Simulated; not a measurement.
Task: Coherent X-ray form factor from a spherical all-electron density. All-electron calculation, Dirac Kohn-Sham, LB94 model potential, spin-unpolarised, spherical densities, finite nucleus; Fermi nuclear charge, rms radius of each element as measured or else 0.836 A^(1/3) + 0.57 fm. Program: a radial shooting solver on a logarithmic mesh with Libxc functionals.

sin(theta)/lambda (1/angstrom)  f0 (electrons)
0.05                                    85.579
0.1                                     84.347
0.15                                    82.387
0.2                                     79.829
0.25                                    76.825
0.3                                     73.537
0.4                                     66.687
0.5                                     60.180
0.6                                     54.453
0.8                                     45.464
1                                       38.868
1.25                                    32.548
1.5                                     27.490
2                                       20.050

The species is in the configuration that NIST lists as its ground one. Which atom or ion scatters so?

Result: The einsteinium ion Es13+, [Hg] 5f4 6p2. Extrapolating in s^2 from the first two rows gives f0(0) = 86.0, near the electron count 86; among species with that count, the fall with angle is slower the higher Z, and the table is that of Z = 99; from so few rows the species is fixed only to a neighbour or two.

Cost: the run behind this needed 0.25 s (wall time) on one thread (processor not recorded).
